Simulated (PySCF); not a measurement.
SMILES B(C#C)O[SiH2]OC, C$_{3}$H$_{7}$BO$_{2}$Si

Cartesian coordinates in Å; atom numbers follow the order of the lines, from 1:
```xyz
14

C     3.894    0.389   -0.522
C     2.982    0.595    0.236
B     1.833    0.869    1.202
O     0.591    0.518    0.927
Si   -0.460   -0.225   -0.035
O    -1.774    0.697    0.147
C    -3.033    0.515   -0.416
H     4.695    0.211   -1.181
H     2.055    1.409    2.227
H    -0.028   -0.262   -1.434
H    -0.635   -1.570    0.517
H    -2.979    0.526   -1.507
H    -3.677    1.328   -0.079
H    -3.464   -0.440   -0.103
```

Computed, not measured: GIAO BHandHLYP/pcSseg-1 magnetisability, rotational g tensor and spin-rotation constants, non-relativistic, gas phase (PySCF 2.14.0). Geometry: GFN2-xTB.

**Question.** How diamagnetic is it, and how anisotropic?

**Answer.** Isotropic -1031 × 10⁻³⁰ J/T², or -62.1 × 10⁻⁶ cm³/mol; principal values -1057, -1034, -1001 × 10⁻³⁰ J/T², anisotropy 49 × 10⁻³⁰ J/T² (root of half the summed squared differences of the principal values). The susceptibility is in cgs units.

**Question.** Split it along the inertial axes a, b, c into diamagnetic and paramagnetic parts about the centre of mass, with the quadrupole moment.

**Answer.** 
| axis | χ (10⁻⁶ cm³/mol) | diamagnetic (10⁻⁶ cm³/mol) | paramagnetic (10⁻⁶ cm³/mol) | summed x² of all electrons (Å²) | quadrupole Θ (D Å) |
| --- | --- | --- | --- | --- | --- |
| a | -62.8 | -260.6 | 197.8 | 315.4 | +10.43 |
| b | -60.7 | -1430.6 | 1369.9 | 39.6 | -5.12 |
| c | -62.7 | -1506.1 | 1443.4 | 21.8 | -5.32 |

Anisotropies 2χaa − χbb − χcc = -2.2 and 2χbb − χaa − χcc = +4.1 × 10⁻⁶ cm³/mol. Θ is traceless in Buckingham's convention.

**Question.** And the rotational g tensor?

**Answer.** 
| axis | rotational constant (GHz) | g | nuclear part | electronic part |
| --- | --- | --- | --- | --- |
| a | 7.8517 | -0.0943 | 0.6354 | -0.7297 |
| b | 0.8863 | -0.0077 | 0.5627 | -0.5704 |
| c | 0.8413 | -0.0065 | 0.5641 | -0.5705 |

Asymmetric top; isotopes 11B, 12C, 1H, 16O, 28Si; no vibrational averaging.

Time and hardware: the PySCF run behind this (14 atoms in its input) took 21 s of wall time on one thread of Arm Neoverse V2, with a peak memory of 0.74 GiB. The host was shared, so the time is rough.
